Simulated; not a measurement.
Consider the cleavage of the Si–As bond: `N[AsH][SiH3]` + `NC(O)=S` → `OC(=S)N[SiH3]` + `N[AsH2]`.

Isolated molecules relaxed with PBE0-D4/def2-TZVP; ΔE leaves out vibrations. CBS: MP2 limit from def2 TZ/QZ plus the TZ coupled-cluster correction, frozen cores. Functionals use def2-TZVPP. B3LYP here is the variant with VWN-RPA as its local correlation; programs differ in this. For As outer-core shells are correlated without core-valence functions, which leaves a few kJ/mol of doubt a bond. Scalar relativity is left out up to krypton. One conformer a species, not always the lowest.

| species | B3LYP energy (Eh) |
| --- | --- |
| `N[AsH][SiH3]` | -2583.82852 |
| `NC(O)=S` | -568.20073 |
| `OC(=S)N[SiH3]` | -858.94440 |
| `N[AsH2]` | -2293.09406 |

Q: Work out ΔE.

A: ΔE = (-858.94440) + (-2293.09406) − (-2583.82852) − (-568.20073) = -0.00921 Eh = -5.8 kcal/mol. CCSD(T)/CBS gives -7.3 kcal/mol.

Largest T1 diagnostic among the species: 0.016.

From PBE to PBE0 (25 % exact exchange), in def2-TZVPP and without D4, ΔE moves by −0.8 kcal/mol.

Wall-clock times of runs on species here (6 to 10 atoms): PBE0-D4/def2-TZVPP single point (4 runs), 1.3 to 4 s each; CCSD(T)/def2-TZVPP single point (4 runs), 14 s to 2.2 min each. They ran on 2 to 4 threads of Arm Neoverse V1 or Intel Xeon Platinum 8375C. The hosts were shared, and the program was a development build.
